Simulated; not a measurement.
**Redistribution: CHBr2Cl + C3H7F → CHBr2F + C3H7Cl**

Species: CHBr2Cl (chlorodibromomethane) `ClC(Br)Br`, singlet; C3H7F (2-fluoropropane) `CC(C)F`, singlet; CHBr2F (dibromofluoromethane) `FC(Br)Br`, singlet; C3H7Cl (2-chloropropane) `CC(C)Cl`, singlet. The partners trade Cl for F; both sit on C, so the bond types are kept.

Shapes, held fixed at every level: PBE0-D4/def2-TZVP. Programs: an electronic-structure code. The zero-point and thermal change to 298 K, harmonic and unscaled (PBE0-D4/def2-TZVP), is +0.8 kJ/mol.

(1) Estimate the reaction enthalpy at 298 K.

Answers

(1) From tabulated heats of formation (Active Thermochemical Tables, CRC Handbook of Chemistry and Physics), ΔH(298 K) = -27.9 kJ/mol. Nearest: r2SCAN0-D4/def2-TZVPP (+12.9); farthest: CCSD(T)/def2-TZVPP (+16.4). 0 of 8 levels lie within 10 kJ/mol. The heats of C3H7Cl come from older tables and can be uncertain by 10 kJ/mol or more. The tabulated value of C3H7F is in doubt (older tables, estimates, or at odds with other calculations) and kept here. Relativity is left out for Br. Outer-core shells of Br are correlated, in sets that cover them unevenly. Core time is wall time times threads, on shared x86 and Arm servers, and rough.

| level | kind | ΔH (kJ/mol) | computed − measured | core time (all species) |
| --- | --- | --- | --- | --- |
| HF/def2-TZVPP | Hartree–Fock | -12.9 | +15.0 | – |
| PBE-D4/def2-TZVPP | GGA | -14.1 | +13.8 | 26 s |
| B3LYP-D4/def2-TZVPP | global hybrid | -12.0 | +15.9 | 47 s |
| PBE0-D4/def2-TZVPP | global hybrid | -13.7 | +14.2 | 31 s |
| r2SCAN0-D4/def2-TZVPP | global hybrid | -15.0 | +12.9 | 56 s |
| wB97M-V/def2-TZVPP | range-separated hybrid | -12.4 | +15.5 | 2 min |
| CCSD/def2-SVP | coupled cluster or CI | -12.6 | +15.3 | – |
| CCSD(T)/def2-TZVPP | coupled cluster or CI | -11.5 | +16.4 | 21 min |

Timing: 32 timed runs behind this (inputs of 5 to 11 atoms) took 1.5 s to 6.8 min of wall time each (median 4.6 s), on 2 to 4 threads of Arm Neoverse V1 (where recorded). Of these: PBE-D4/def2-TZVPP single point (4 runs), 1.5 to 3.8 s each; B3LYP-D4/def2-TZVPP single point (4 runs), 2.7 to 6.5 s each; wB97M-V/def2-TZVPP single point (4 runs), 8 to 16 s each; PBE0-D4/def2-TZVP vibrational analysis (4 runs), 47 s to 3.4 min each. This isn't a like-for-like benchmark. Some hosts were shared, so the times are rough. The program was a development build.
